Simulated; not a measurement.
Values are calculated unless marked as measured or tabulated.
Zr I, configuration [Kr] 4d2 5s2.

Code: a radial shooting solver on a logarithmic mesh with Libxc functionals. Model: Dirac Kohn-Sham, PBE, spin-unpolarised, spherical densities, finite nucleus; open shells fill j = l - 1/2 first; Fermi nuclear charge, rms radius 4.2694 fm.

Energy parts (Ry):
| part | energy |
|---|---|
| total | -7197.83960 |
| kinetic | 7438.25326 |
| electron-nucleus | -17370.69343 |
| Hartree | 2962.76460 |
| exchange-correlation | -228.16403 |

Orbitals (lengths in bohr, moments of r in powers of bohr):
| orbital | occ. | eigenvalue (Ry) | <r^2> |
|---|---|---|---|
| 1s1/2 | 2 | -1309.502 | 0.001853 |
| 2s1/2 | 2 | -181.4064 | 0.03111 |
| 2p1/2 | 2 | -166.0577 | 0.02360 |
| 2p3/2 | 4 | -159.7473 | 0.02499 |
| 3s1/2 | 2 | -29.72665 | 0.2409 |
| 3p1/2 | 2 | -24.01271 | 0.2415 |
| 3p3/2 | 4 | -23.00813 | 0.2525 |
| 3d3/2 | 4 | -12.93622 | 0.2456 |
| 3d5/2 | 6 | -12.75271 | 0.2493 |
| 4s1/2 | 2 | -3.99928 | 1.670 |
| 4p1/2 | 2 | -2.46938 | 2.088 |
| 4p3/2 | 4 | -2.33911 | 2.186 |
| 4d3/2 | 2 | -0.26760 | 6.561 |
| 4d5/2 | 0 | -0.25817 | 6.739 |
| 5s1/2 | 2 | -0.32527 | 15.92 |

The highest occupied level is 4d3/2 at -3.641 eV. For comparison, the ionisation energy in NIST's Atomic Spectra Database is 6.634 eV (measured). In exact Kohn-Sham theory the highest level is minus the ionisation energy, but local and semilocal functionals leave it too shallow, through self-interaction and a potential that decays too fast; potentials with the right tail come closer.

Beside tabulated values, note that spin-unpolarised runs miss the spin-polarisation part of the exchange energy of open shells.

Cost: the run behind this took 0.1 s of wall time on one thread (processor not recorded).
